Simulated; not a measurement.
`CC[O][Ga]([F])[Cl]` + `C[SiH2][SnH2][CH3]` → `C[SiH2][Ga]([F])[Cl]` + `CC[O][SnH2][CH3]`  (redistribution)

Calculated with an electronic-structure code (gas phase, PBE0-D4/def2-TZVP geometries, no zero-point term in ΔE). CCSD(T)/CBS is the MP2 limit (def2-TZVPP, def2-QZVPP) plus CCSD(T) − MP2 in def2-TZVPP, frozen cores. DFT in def2-TZVPP. B3LYP here is the variant with VWN-RPA as its local correlation; programs differ in this. def2 core potentials past Kr. For Ga, Sn outer-core shells are correlated without core-valence functions, which leaves a few kJ/mol of doubt a bond. Scalar relativity is left out up to krypton. Each species was taken in one conformer, which may not be the lowest.

| level | ΔE (kcal/mol) | difference from CCSD(T)/CBS |
| --- | --- | --- |
| r2SCAN-D4 | 3.7 | 0.2 |
| PBE0-D4 | 3.9 | 0.4 |
| B3LYP-D4 | 2.6 | -0.9 |
| ωB97X-V | 3.7 | 0.2 |
| ωB97M-V | 3.4 | -0.1 |
| B2PLYP | 3.6 | 0.1 |
| r2SCAN | 3.6 | 0.1 |
| B3LYP | 1.8 | -1.7 |
| HF/def2-TZVPP | 4.3 | 0.8 |
| MP2/def2-TZVPP | 6.7 | 3.2 |
| SCS-MP2/def2-TZVPP | 5.8 | 2.3 |
| CCSD/def2-TZVPP | 5.7 | 2.2 |
| SCS-MP2/def2-QZVPP | 4.7 | 1.2 |
| HF/CBS(def2) | 4.1 | 0.6 |
| MP2/CBS(def2) | 4.5 | 1.0 |
| CCSD/CBS(def2) | 3.5 | 0.0 |
| CCSD(T)/CBS | 3.5 | 0 |

Largest T1 diagnostic among the species: 0.013.

In def2-TZVPP, CCSD(T) changes the Hartree–Fock value by +1.4 kcal/mol (the triples alone add +0.0 kcal/mol) and MP2 changes it by +2.3 kcal/mol. The D4 term adds +0.8 kcal/mol with B3LYP and +0.5 kcal/mol with PBE0; it sums over pairs of atoms, weighted by their polarisabilities, and B3LYP, whose exchange is more repulsive, gets the larger term.

CCSD(T)/CBS has its own doubt, a few kJ/mol and more with outer-core shells, so smaller differences from it don't rank the levels.

Wall times of runs on species here (10 to 15 atoms): PBE0-D4/def2-TZVPP single point (4 runs), 2.4 to 16 s each on 2 threads, plus one NVIDIA H100 GPU for 3 of the runs; PBE0-D4/def2-TZVP vibrational analysis (2 runs), 2 to 2.5 min each on one NVIDIA H100 GPU, with 2 threads. The processor was AMD EPYC 7R13. The hosts and some GPUs were shared, and the program was a development build.
